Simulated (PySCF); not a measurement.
Spectra and structures to be paired. Computed, not measured: TDDFT wB97X-D/def2-SVPD, vertical, gas phase, core orbitals frozen in the response, def2 core potentials past Kr (PySCF 2.14.0, density-fitted response routines). Geometries: PBE0-D3(BJ)/def2-SVP; one conformer of each isolated species. Triplets are in the Tamm–Dancoff approximation. Atoms past krypton carry core potentials; spin–orbit coupling is left out.

A. `[SiH3][In]([Cl])[Cl]`
B. `N#Cc1ccccn1`
C. `C#CC/C(Br)=C\CF`
D. `C[SiH2]OC=O`
E. `CC(=O)[N]([GeH3])[GeH3]`

Lowest singlet levels (six at most, fewer where fewer were computed) with oscillator strengths:

1. 218 nm (f 0.000); 184 nm (f 0.000); 181 nm (f 0.073); 174 nm (f 0.052); 171 nm (f 0.063); 164 nm (f 0.051); T1 5.26 eV
2. 214 nm (f 0.001); 197 nm (f 0.266); 192 nm (f 0.039); 187 nm (f 0.004); 185 nm (f 0.003); 183 nm (f 0.003); T1 4.12 eV
3. 212 nm (f 0.001); 153 nm (f 0.037); 151 nm (f 0.000); 147 nm (f 0.004); 145 nm (f 0.087); 143 nm (f 0.053); T1 5.34 eV
4. 240 nm (f 0.015); 221 nm (f 0.000); 213 nm (f 0.289); 213 nm (f 0.016); 207 nm (f 0.001); 206 nm (f 0.027); T1 4.66 eV
5. 259 nm (f 0.002); 231 nm (f 0.002); 231 nm (f 0.105); 209 nm (f 0.162); 189 nm (f 0.000); 177 nm (f 0.401); T1 3.93 eV

Task: Which spectrum belongs to which structure?

Result: 1 = E, 2 = C, 3 = D, 4 = A, 5 = B.
- A: S1 at 5.16 eV, HOMO→LUMO (98%); Löwdin shares by element: HOMO chlorine 50%, silicon 22%, indium 19%; LUMO indium 56%, chlorine 19%, silicon 18%; HOMO -10.18 and LUMO -0.67 eV.
- B: S1 at 4.79 eV, HOMO-1→LUMO (96%); Löwdin shares by element: HOMO carbon 64% or more (atoms not listed hold the other 36%); LUMO carbon 47% or more, nitrogen 16% or more (atoms not listed hold the other 37%); HOMO -9.96 and LUMO -0.35 eV; point group Cs, 1 of its 6 listed states under f = 0.0005.
- C: S1 at 5.80 eV, HOMO→LUMO+1 (87%); Löwdin shares by element: HOMO carbon 46% or more, bromine 40%; LUMO carbon 63% or more, bromine 10% (atoms not listed hold the other 27%); HOMO -9.31 and LUMO 1.01 eV.
- D: S1 at 5.84 eV, HOMO→LUMO (98%); S1 has the pattern of n→π* at C=O; HOMO -10.40 and LUMO 1.68 eV.
- E: S1 at 5.69 eV, HOMO→LUMO+2 (81%), HOMO→LUMO+5 (14%); Löwdin shares by element: HOMO (one of a set within 0.03 eV) oxygen 66%, carbon 16%, nitrogen 6%; LUMO germanium 56%, hydrogen 16% or more (atoms not listed hold the other 28%); HOMO -9.49 and LUMO 1.45 eV; point group Cs, 2 of its 6 listed states under f = 0.0005.
C and D have S1 within 0.04 eV of each other; their strongest listed levels stand at 6.30 eV (f 0.266) and 8.54 eV (f 0.087).
C and E have S1 within 0.12 eV of each other; their strongest listed levels stand at 6.30 eV (f 0.266) and 6.85 eV (f 0.073).
D and E have S1 within 0.15 eV of each other; their strongest listed levels stand at 8.54 eV (f 0.087) and 6.85 eV (f 0.073).

Time and hardware: 5 timed runs behind this (TDDFT wB97X-D/def2-SVPD; inputs of 7 to 15 atoms) took 44 s to 9.5 min of wall time each (median 3.4 min), on one thread of Arm Neoverse N1 (where recorded). Some hosts were shared with other jobs.
